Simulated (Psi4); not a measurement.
F6Pt, triplet, geometry from GFN2-xTB (such geometries of metal compounds can be far from the true shape) (core potentials on Pt).

Input for Psi4:
```
memory 2 GB

molecule mol {
0 3
  Pt    0.000000   -0.000000   -0.000000
  F    -0.775258    1.687503   -0.268959
  F     1.514414    0.815312    0.750230
  F     0.791552    0.092892   -1.698777
  F    -0.791552   -0.092892    1.698777
  F    -1.514414   -0.815312   -0.750230
  F     0.775258   -1.687503    0.268959
}

set basis def2-svp
set reference uks

energy('r2scan')
print_variables()
```

What does this run give for the number of basis functions, nuclear repulsion energy, dipole moment?


The number of basis functions comes out as 116 and the nuclear repulsion energy is 502.2077 Eh. The dipole moment is 0.00 D.

The first two are fixed by the basis set, the core potential and the geometry, whatever state the SCF finds. The dipole moment vanishes because the molecule has an inversion centre.

Roughly what does it cost on one core?

roughly 80 core-seconds.
